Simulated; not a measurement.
CFGeN, SMILES `[C-]#[N+][Ge][F]` (charge 0, multiplicity 3).

Cartesian coordinates (Å):
```xyz
4

C     -2.0013    -0.2535    -0.0816
N     -0.8735     0.0573     0.0711
Ge     0.8208     0.7176     0.3355
F      2.0540    -0.5213     0.2141
```
Charge 0, spin multiplicity 3.

### Question
Give the CASSCF energy and the corrected energy for the program with SC-NEVPT2@CASSCF(2e,2o)/cc-pVTZ // B3LYP-D3(BJ)/def2-TZVP.

### Answer

- CASSCF energy: -2267.1714 Ha (the same as ROHF, since a triplet in a (2e,2o) space is a single configuration)
- corrected energy: -2267.8810 Ha
